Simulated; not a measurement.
Method: frozen-core CCSD(T)/aug-cc-pVDZ // B3LYP-D3(BJ)/def2-TZVPD run with an electronic-structure code.

Input:
```yaml
crystal:
  periodic: [false, false, false]
  atoms:
    - { symbol: C, position_ang: [-1.211435, -0.078857, 0.159337] }
    - { symbol: B, position_ang: [0.207685, -0.556063, -0.357701] }
    - { symbol: C, position_ang: [1.553745, -0.018081, 0.052403] }
    - { symbol: O, position_ang: [2.730763, -0.317344, -0.288872] }
    - { symbol: H, position_ang: [-1.853514, 0.296388, -0.647511] }
    - { symbol: H, position_ang: [-1.77887, -0.882352, 0.645593] }
    - { symbol: H, position_ang: [-1.110714, 0.737875, 0.89801] }
    - { symbol: H, position_ang: [1.462345, 0.818435, 0.818332] }
basis:
  gaussian: { orbitals: aug-cc-pVDZ }
correlation:
  method: ccsd_t
total_charge: -1
magnetization:
  spin_polarized: true
  initial_magnetization: 2
```

Output:

```
WARN dft: RAYON_NUM_THREADS=2 ignored (pool sized by the plan → 2); use --threads N
Functional definition: HF
1261 factors; integrals over basis functions are off by at most 7.3e-4 eV
mean field evaluation 1: about -4828.7720 eV, gradient 1.8e1 eV
mean field evaluation 2: about -4828.7730 eV, gradient 1.8e1 eV
mean field evaluation 4: about -4831.4794 eV, gradient 4.0e0 eV
mean field evaluation 8: about -4831.7620 eV, gradient 2.8e-1 eV
mean field evaluation 16: about -4828.7715 eV, gradient 1.8e1 eV
mean field evaluation 32: about -4831.7494 eV, gradient 9.4e-1 eV
mean field evaluation 64: about -4829.9528 eV, gradient 4.1e-1 eV
mean field evaluation 96: about -4829.4379 eV, gradient 1.9e-1 eV
mean field -4831.76763281 eV, -177.5641854160 hartree, gradient 2.5e-6 eV, S^2 2.058939; 2 other end points of the search recorded, 0 dependent functions left out
determinant -4831.76763281 eV, -177.5641854160 hartree, with singles and doubles -4847.79749011 eV, -178.1532718063 hartree
determinant -4830.06494956 eV, -177.5016129607 hartree, with singles and doubles -4845.74119890 eV, -178.0777044981 hartree
4 core orbitals not correlated
reference -4831.76763281 eV, -177.5641854160 hartree; 12, 10 occupied and 112, 114 virtual orbitals, 1261 factors
second order -14.98200606 eV of doubles, -0.00000000 eV of singles
cycle   1  -15.99296837 eV  change   -4.5e-1 eV  update   3.1e-2
cycle   2  -16.02104583 eV  change   -2.8e-2 eV  update   8.5e-3
cycle   3  -16.02426668 eV  change   -3.2e-3 eV  update   5.8e-3
cycle   4  -16.02648689 eV  change   -2.2e-3 eV  update   2.4e-3
cycle   5  -16.02718570 eV  change   -7.0e-4 eV  update   1.3e-3
cycle   6  -16.02757780 eV  change   -3.9e-4 eV  update   5.9e-4
cycle   7  -16.02779313 eV  change   -2.2e-4 eV  update   3.1e-4
cycle   8  -16.02785683 eV  change   -6.4e-5 eV  update   1.7e-4
cycle   9  -16.02786620 eV  change   -9.4e-6 eV  update   9.7e-5
cycle  10  -16.02786363 eV  change    2.6e-6 eV  update   4.9e-5
cycle  11  -16.02785436 eV  change    9.3e-6 eV  update   2.4e-5
perturbative correction -0.61007864 eV, -0.0224199764 hartree
Total energy: -4848.40556581 eV, -178.1756181760 hartree
```
